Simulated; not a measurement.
Reactions of B2H6OSi (`OBB[SiH3]`).

Gas-phase electronic energies from the program, PBE0-D4/def2-TZVP geometries. CCSD(T)/CBS is the MP2 limit (def2-TZVPP, def2-QZVPP) plus CCSD(T) − MP2 in def2-TZVPP, frozen cores. This one scheme is used for every species. Functionals use def2-TZVPP. For Ge outer-core shells are correlated without core-valence functions, which leaves a few kJ/mol of doubt a bond. Scalar relativity is left out up to krypton. Each species was taken in one conformer, which may not be the lowest.

```
                                                      reaction  CCSD(T)/CBS(def2) (eV)
   `OBB[SiH3]` + `C[CH2][AlH2]` → `OB[CH2][AlH2]` + `CB[SiH3]`                   -1.14
         `OBB[SiH3]` + `CCOB(C)Cl` → `CB(Cl)B[SiH3]` + `CCOBO`                       ?
         `OBB[SiH3]` + `CN[SiH3]` → `CN([SiH3])B[SiH3]` + `BO`                   -1.67
                     `OBB[SiH3]` + `OCO` → `OCOB[SiH3]` + `BO`                   -1.54
                     `OBB[SiH3]` + `CBS` → `CBS[SiH3]` + `BBO`                   -0.61
                   `OBB[SiH3]` + `C#CN` → `C#CN[SiH3]` + `BBO`                   -0.60
                 `OBB[SiH3]` + `BSC=O` → `O=CSB[SiH3]` + `BBO`                    0.10
   `OBB[SiH3]` + `CC[BH][GeH3]` → `CCBB[SiH3]` + `O[BH][GeH3]`                   -0.14
             `OBB[SiH3]` + `CBN(C)C` → `CBBO` + `CN(C)B[SiH3]`                       ?
`OBB[SiH3]` + `C[NH][AlH][F]` → `FBB[SiH3]` + `C[NH][AlH][OH]`                       ?
```

Task: Fill in the missing values. (Best estimate.)

Result: The calculation gave: `OBB[SiH3]` + `CCOB(C)Cl` → `CB(Cl)B[SiH3]` + `CCOBO`: -0.08 eV; `OBB[SiH3]` + `CBN(C)C` → `CBBO` + `CN(C)B[SiH3]`: +0.05 eV; `OBB[SiH3]` + `C[NH][AlH][F]` → `FBB[SiH3]` + `C[NH][AlH][OH]`: +0.56 eV.

Largest T1 diagnostic: 0.018, for `BSC=O`.

Wall times of runs on species here (5 to 15 atoms): PBE0-D4/def2-TZVPP single point (28 runs), 0.6 to 5.5 s each on 2 to 4 threads, plus one NVIDIA H100 GPU for one of the runs; PBE0-D4/def2-TZVP vibrational analysis (19 runs), 13 s to 3.4 min each on 2 to 4 threads, plus one NVIDIA H100 GPU for one of the runs. They ran on various AMD EPYC, Arm Neoverse and Intel Xeon processors (where recorded). Some hosts and some GPUs were shared, and the program was a development build.
